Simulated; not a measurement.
The numbers below are computed, except where a source is named.
All-electron atom: the copper ion Cu2+ in [Ar] 3d9.

Code: a radial shooting solver on a logarithmic mesh with Libxc functionals. Model: Dirac Kohn-Sham, LDA (Slater exchange, Perdew-Wang correlation), spin-unpolarised, spherical densities, point nucleus; open shells fill j = l - 1/2 first.

Energy parts (hartree):
total: -1651.21350
kinetic: 1679.20452
electron-nucleus: -3958.04373
Hartree: 691.89203
exchange-correlation: -64.26632

Orbitals (lengths in bohr, moments of r in powers of bohr):
orbital  occ.  eigenvalue (hartree)       <r^4>      <r>     <r^2>
1s1/2       2             -325.4819  0.00003456  0.05221  0.003667
2s1/2       2             -39.90271    0.007460   0.2354   0.06547
2p1/2       2             -35.11654    0.005353   0.2044   0.05134
2p3/2       4             -34.36509    0.005649   0.2077   0.05289
3s1/2       2              -5.13567      0.5593   0.7112    0.5851
3p1/2       2              -3.64913      0.7375   0.7387    0.6452
3p3/2       4              -3.55301      0.7812   0.7493    0.6638
3d3/2       4              -1.10812       3.178   0.9184     1.106
3d5/2       5              -1.09703       3.268   0.9245     1.121
4s1/2       0              -0.82835       51.87    2.252     5.767
4p1/2       0              -0.56971       111.2    2.699     8.333
4p3/2       0              -0.56301       115.6    2.727     8.504

The highest occupied level is 3d5/2 at -29.852 eV. For comparison, the ionisation energy in NIST's Atomic Spectra Database is 36.84 eV (measured). In exact Kohn-Sham theory the highest level is minus the ionisation energy, but local and semilocal functionals leave it too shallow, through self-interaction and a potential that decays too fast; potentials with the right tail come closer. The density falls to 0.001 e/bohr^3 at r = 2.92 bohr. Summed over all electrons, <r^2> = 15.60 bohr^2, which gives a Langevin (diamagnetic) susceptibility term of -12.4 x 10^-6 cm^3/mol.

Beside tabulated values, note that spin-unpolarised runs miss the spin-polarisation part of the exchange energy of open shells.

Run time: the run behind this needed 0.1 s of wall time on one thread (processor not recorded).
